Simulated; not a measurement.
The tennessine anion Ts- inside a hard spherical wall (all orbitals vanish at R), configuration held at [Rn] 5f14 6d10 7s2 7p6 and not refilled when levels cross. All-electron calculation, scalar-relativistic Kohn-Sham, LDA (Slater exchange, VWN5 correlation), spin-unpolarised, spherical densities, finite nucleus; Fermi nuclear charge, rms radius 6.13 fm (estimated from 0.836 A^(1/3) + 0.57 fm). Program: a radial shooting solver on a logarithmic mesh with Libxc functionals. Eigenvalues in eV, with the zero of energy where the potential of the charges vanishes at infinity; a dash marks a level that is unbound or too diffuse for the functional's potential to be trusted. A positive occupied level is held by the wall or, in an anion where self-interaction has pushed it up, behind a barrier. The pressure on the wall is -dE/dV.

R (bohr)	E (hartree)	kinetic (hartree)	e(6p)	e(6d)	e(7s)	e(7p)	e(7d, empty)	e(6f, empty)	pressure (GPa)
20	-52863.5479	73019.314	-96.434	-24.454	-18.015	-0.165	2.904	3.397	< 0.0001
15	-52863.5478	73019.314	-96.426	-24.446	-18.007	-0.159	3.930	4.918	0.000344
12	-52863.5474	73019.317	-96.381	-24.401	-17.963	-0.121	4.919	6.575	0.00612
10	-52863.5454	73019.332	-96.237	-24.258	-17.827	-0.004	5.949	8.370	0.0507
7	-52863.5075	73019.549	-94.950	-22.996	-16.649	1.043	9.435	13.452	1.92
4	-52862.3732	73024.609	-84.168	-12.813	-7.511	12.139	30.854	30.384	229
3.5	-52861.1727	73029.809	-78.080	-7.265	-2.152	20.035	44.409	38.514	674
2.5	-52850.3724	73074.492	-48.064	21.244	31.627	71.445	121.34	79.188	9760
1.5	-52722.7735	73513.520	95.928	197.69	318.69	454.20	580.13	316.09	421000

Time and hardware: 9 timed runs behind this needed 0.22 to 0.25 s of wall time each (median 0.24 s), on one thread (processor not recorded).
